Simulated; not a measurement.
**Ligand exchange: SiH(CH3)Cl2 + C2H8SeSi → Si(CH3)(SiH3)Cl2 + C2H6Se**

Species: SiH(CH3)Cl2 (methyldichlorosilane), singlet; C2H8SeSi `CC[Se][SiH3]`, singlet; Si(CH3)(SiH3)Cl2, singlet; C2H6Se `CC[SeH]`, singlet. The partners trade H for SiH3: Si–H and Se–SiH3 bonds give way to Si–SiH3 and Se–H.

Shapes, held fixed at every level: PBE0-D4/def2-TZVP. Flexible molecules stand in one conformer, not always the lowest. Programs: an electronic-structure code. The zero-point and thermal change to 298 K, harmonic and unscaled (PBE0-D4/def2-TZVP), is -2.5 kJ/mol.

(1) Estimate ΔH(298 K) of this reaction.

## Answers

(1) The highest level, CCSD(T)/def2-TZVPP, gives ΔH(298 K) = +55.6 kJ/mol; the levels span +44.1 to +58.4. The column of differences is taken from that level and isn't an error. No measured value is set beside it here. Relativity is left out for Se. Outer-core shells of Se are correlated in most correlated rows, in sets that cover them unevenly.

```csv
level,kind,ΔH(298 K) (kJ/mol),less CCSD(T)/def2-TZVPP
SPW92/def2-TZVPP,LDA,+44.1,-11.5
r2SCAN-D4/def2-TZVPP,meta-GGA,+54.0,-1.6
PBE0-D4/def2-TZVPP,global hybrid,+49.4,-6.2
B2PLYP/def2-TZVPP,double hybrid,+58.4,+2.8
CCSD(T)/def2-SVP,coupled cluster or CI,+50.4,-5.2
CCSD/def2-SVP,coupled cluster or CI,+51.5,-4.1
CCSD(T)/def2-TZVPP,coupled cluster or CI,+55.6,0.0
```

Time and hardware: 28 timed runs behind this (inputs of 8 to 12 atoms) took 1.4 s to 3.5 min of wall time each (median 6.3 s), on 2 to 4 threads of Arm Neoverse V1 (where recorded). Some hosts were shared with other jobs. The program was a development build.
